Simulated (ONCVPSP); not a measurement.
## Building the ONCV potential for Pu (LDA (Perdew-Wang 92), fully relativistic).

The input file (ONCVPSP 4.0.1):

```
# ATOM AND REFERENCE CONFIGURATION
# atsym  z   nc   nv     iexc    psfile
  Pu 94.00   13    4  -001012      upf
#
#   n    l    f
    1    0    2.00
    2    0    2.00
    2    1    6.00
    3    0    2.00
    3    1    6.00
    3    2   10.00
    4    0    2.00
    4    1    6.00
    4    2   10.00
    4    3   14.00
    5    0    2.00
    5    1    6.00
    5    2   10.00
    5    3    6.00
    6    0    2.00
    6    1    6.00
    7    0    1.00
#
# PSEUDOPOTENTIAL AND OPTIMIZATION
# lmax
    3
#
#   l,   rc,      ep,       ncon, nbas, qcut
    0    1.75    0.00    4    8    8.30
    1    3.00    0.00    4    8    5.80
    2    2.35    0.22    4    9    3.90
    3    1.30    0.00    3    8    9.60
#
# LOCAL POTENTIAL
# lloc, lpopt,  rc(5),   dvloc0
    4    5    0.90    0.00
#
# VANDERBILT-KLEINMAN-BYLANDER PROJECTORs
# l, nproj, debl
    0    3    2.50
    1    2    1.40
    2    1    3.10
    3    2    1.90
#
# MODEL CORE CHARGE
# icmod, fcfact, rcfact
    0    0.00    0.00
#
# LOG DERIVATIVE ANALYSIS
# epsh1, epsh2, depsh
   -4.00    5.00    0.02
#
# OUTPUT GRID
# rlmax, drl
    6.00    0.01
#
# TEST CONFIGURATIONS
# ncnf
    4
# nvcnf
#   n    l    f
    4
    5    3    6.00
    6    0    2.00
    6    1    6.00
    7    0    2.00
#
    4
    5    3    6.00
    6    0    2.00
    6    1    6.00
    7    0    0.00
#
    4
    5    3    5.00
    6    0    2.00
    6    1    6.00
    7    0    0.00
#
    4
    5    3    4.00
    6    0    2.00
    6    1    6.00
    7    0    0.00
#
```

Command:

```bash
oncvpspr.x < Pu.dat > Pu.out
```

Output (shortened: citation, most of the input echo, consistency checks and plot data are left out):

```
ONCVPSP  (Optimized Norm-Conservinng Vanderbilt PSeudopotential)
relativistic version 4.0.1

#   n    l    f        energy (Ha)
    1    0    2.00    -4.4841405D+03
    2    0    2.00    -8.4447957D+02
    2    1    6.00    -6.5825110D+02    -8.1482740D+02
    3    0    2.00    -2.1474101D+02
    3    1    6.00    -1.6499821D+02    -2.0127935D+02
    3    2   10.00    -1.3660795D+02    -1.4387944D+02
    4    0    2.00    -5.5485738D+01
    4    1    6.00    -3.9820042D+01    -4.9391821D+01
    4    2   10.00    -2.8429214D+01    -3.0176294D+01
    4    3   14.00    -1.5263818D+01    -1.5727713D+01
    5    0    2.00    -1.2569916D+01
    5    1    6.00    -7.8224589D+00    -1.0162292D+01
    5    2   10.00    -3.9649400D+00    -4.3120319D+00
    5    3    6.00    -2.8643145D-01    -3.2402812D-01
    6    0    2.00    -2.0308621D+00
    6    1    6.00    -9.7136802D-01    -1.3378590D+00
    7    0    1.00    -3.3909351D-01

Reference configufation results
  iterations    30
  all-electron total energy (Ha)   -2.96770048D+04

Begin loop to  construct optimized pseudo wave functions
and semi-local pseudopoentials for all angular momenta

   Wellstate for l =  0  n =  9 kap= -1
     eigenvalue =   2.1609
     asymptotic potential =   2.6609
     half-point radius =  4.1697

Calculating optimized projector #   1

 for l=   0

    Fraction of norm inside rc  0.787638
    Optimizing pswf for qcut=   8.29 a_B^-1,  ecut=  34.35 Ha
    Residual kinetic energy error=  3.49D-08 Ha
 ERROR pspot:  first pseudo wave function has node,          program will stop
 ERROR pspot: try changing psp parameters for this l
```

The run stopped because the optimised pseudo-wave of the first projector has a node, so the radial equation cannot be inverted for a potential.

The run took about 0.39 s on one core of a shared server CPU.
